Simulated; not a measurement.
All-electron atom: Md IV in [Rn] 5f12 (the NIST ground configuration). Method: scalar-relativistic Kohn-Sham, LDA (Slater exchange, Perdew-Wang correlation), spin-polarised, spherical densities, point nucleus; open shells are filled with parallel spins first (spin-orbit coupling, left out, can overturn this in heavy ions); computed with a radial shooting solver on a logarithmic mesh with Libxc functionals.

Local quantities along the radius. ELF = 1/(1 + alpha^2) is the electron localisation function; alpha = (tau - tau_W)/tau_unif compares the Pauli kinetic energy density with that of the uniform gas (summed over spins). tau is taken from the large components.

```
   r/bohr * ELF (the largest magnitude, 1, reaches the edge; | marks zero)
 0.001188 |                                                      *
 0.001597 |                                                      *
  0.00213 |                                                      *
 0.002864 |                                                      *
  0.00382 |                                                      *
 0.005136 |                                                     *
  0.00685 |                                                   *
  0.00921 |                                           *
  0.01228 |                          *
  0.01651 |                 *
  0.02203 |                         *
  0.02961 |                                      *
   0.0395 |                                       *
   0.0531 |                         *
  0.07083 |                   *
  0.09523 |                                  *
    0.127 |                                  *
   0.1708 |                 *
   0.2278 |                               *
   0.3038 |                                     *
   0.4084 |                 *
   0.5447 |                           *
   0.7323 |                                *
   0.9768 |                        *
    1.313 |                           *
    1.752 |                          *
    2.355 |           *
    3.141 |*
    4.223 *
```

On this mesh the ELF has minima near r = 0.017, 0.061, 0.17, 0.47, 0.98 bohr, which separate the shells, and maxima near 0.034 (0.75), 0.11 (0.70), 0.26 (0.70), 0.63 (0.64), 1.5 (0.53).

Run time: the run behind this took 0.48 s of wall time on one thread (processor not recorded).
